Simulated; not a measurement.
AlBH$_{4}$SSi, SMILES `[SiH3][B]1[AlH][S]1`. Charge 0, multiplicity 1.

```xyz
8

Si   -0.4729   -0.6889   -1.3595
B     0.0093    0.0948    0.4063
Al    1.0347    1.2359    1.7079
S    -0.6754   -0.1282    2.0497
H    -0.8200    0.4074   -2.3079
H     0.7063   -1.4092   -1.9184
H    -1.6187   -1.6398   -1.3039
H     1.8367    2.1279    2.7258
```

Q: List the harmonic frequencies (cm⁻¹, unscaled) at PBE0-D4/def2-TZVP. (Best estimate.)

A: the program gave: 58, 130, 189, 317, 401, 419, 479, 543, 572, 730, 881, 931, 941, 1010, 1969, 2202, 2206, 2208.

Q: Is this a minimum?

A: Yes, all 18 modes are real.

Q: Give the ideal-gas thermochemistry at 298.15 K and 1 bar (rigid rotor, harmonic oscillator; point group Cs, symmetry number 1).

A: Zero-point energy 96.8 kJ/mol; H(298) − E = 117.2 kJ/mol; entropy 345.2 J/(mol·K), of which translation 166.5, rotation 114.3, vibration 64.4; G(298) − E = 14.2 kJ/mol. Modes under 100 cm⁻¹ are hindered rotations or soft bends, so the harmonic entropy is rough.

Wall times of runs on this molecule (8 atoms): PBE0-D4/def2-TZVP relaxation, 60 s; PBE0-D4/def2-TZVP vibrational analysis, 2.6 min. They ran on 2 threads of Arm Neoverse V1. The hosts were shared, so the times are rough. The program was a development build.
